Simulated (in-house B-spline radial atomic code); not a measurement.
Whole-atom quantities along the 76-electron series, configuration [Xe] 4f14 5d8. Breit and QED terms are first order and not part of the total energy; the density at the nucleus is averaged over the nuclear charge. Computed with a B-spline radial code for spherical atoms: Dirac-Hartree-Fock, average of the configuration, finite nuclei.

| ion | Z | E/Z² (Eh) | Σ<r²> (bohr²) | n(0)/Z³ (bohr⁻³) | Lamb diamagnetic shielding (ppm) | repulsion over attraction | Breit energy (eV) | self-energy (eV) | vacuum polarisation (eV) | Dirac less non-relativistic energy (Eh) |
| --- | --- | --- | --- | --- | --- | --- | --- | --- | --- | --- |
| Pt2+ | 78 | -3.0299 | 42.002 | 3.7843 | 10534.7 | 0.14655 | 551.69 | 467.65 | -89.299 | -1103.78 |
| Au3+ | 79 | ? | ? | ? | ? | ? | ? | ? | ? | ? |
| Hg4+ | 80 | -3.0695 | 33.716 | 4.109 | 10964.5 | 0.14425 | 603.2 | 516.9 | -101.63 | -1239.82 |
| Tl5+ | 81 | -3.0893 | 30.82 | 4.2875 | 11182.4 | 0.14302 | 630.29 | 543.18 | -108.39 | -1312.91 |
| Pb6+ | 82 | -3.109 | 28.404 | 4.4711 | 11402.7 | 0.14176 | 658.29 | 570.63 | -115.56 | -1389.54 |
| Bi7+ | 83 | -3.1287 | 26.343 | 4.6669 | 11625.4 | 0.14047 | 687.24 | 599.29 | -123.18 | -1469.87 |
| Po8+ | 84 | -3.1483 | 24.554 | 4.8649 | 11850.6 | 0.13915 | 717.15 | 629.21 | -131.26 | -1554.02 |
| At9+ | 85 | ? | ? | ? | ? | ? | ? | ? | ? | ? |
| Rn10+ | 86 | ? | ? | ? | ? | ? | ? | ? | ? | ? |
| Fr11+ | 87 | -3.2071 | 20.332 | 5.5218 | 12543.3 | 0.13513 | 812.92 | 727.05 | -158.68 | -1831.17 |
| Ra12+ | 88 | -3.2268 | 19.202 | 5.7742 | 12780.4 | 0.13376 | 846.96 | 762.6 | -169.01 | -1932.42 |
| Ac13+ | 89 | -3.2464 | 18.177 | 6.0842 | 13021.3 | 0.13238 | 882.14 | 799.75 | -180.11 | -2038.65 |

Fill in the row of Au3+.

E/Z² (Eh): -3.0497; Σ<r²> (bohr²): 37.309; n(0)/Z³ (bohr⁻³): 3.9449; Lamb diamagnetic shielding (ppm): 10748.6; repulsion over attraction: 0.14543; Breit energy (eV): 577.01; self-energy (eV): 491.74; vacuum polarisation (eV): -95.283; Dirac less non-relativistic energy (Eh): -1170.17.

Fill in the row of At9+.

E/Z² (Eh): -3.168; Σ<r²> (bohr²): 22.981; n(0)/Z³ (bohr⁻³): 5.1017; Lamb diamagnetic shielding (ppm): 12078.8; repulsion over attraction: 0.13782; Breit energy (eV): 748.06; self-energy (eV): 660.44; vacuum polarisation (eV): -139.91; Dirac less non-relativistic energy (Eh): -1642.33.

Fill in the row of Rn10+.

E/Z² (Eh): -3.1875; Σ<r²> (bohr²): 21.584; n(0)/Z³ (bohr⁻³): 5.273; Lamb diamagnetic shielding (ppm): 12309.3; repulsion over attraction: 0.13648; Breit energy (eV): 779.95; self-energy (eV): 693.01; vacuum polarisation (eV): -148.94; Dirac less non-relativistic energy (Eh): -1734.4.

With what power of Z does the column «Dirac less non-relativistic energy (Eh)» change over this range?

A fit of the logarithm of its size against log Z from Z = 78 to 89 has slope 4.65. An unscreened hydrogenic electron would give 4 at low Z; screening and relativity both raise the apparent power.

Timing: 24 timed runs behind this needed 0.07 to 2.3 s of wall time each (median 0.7 s), on one thread (processor not recorded).
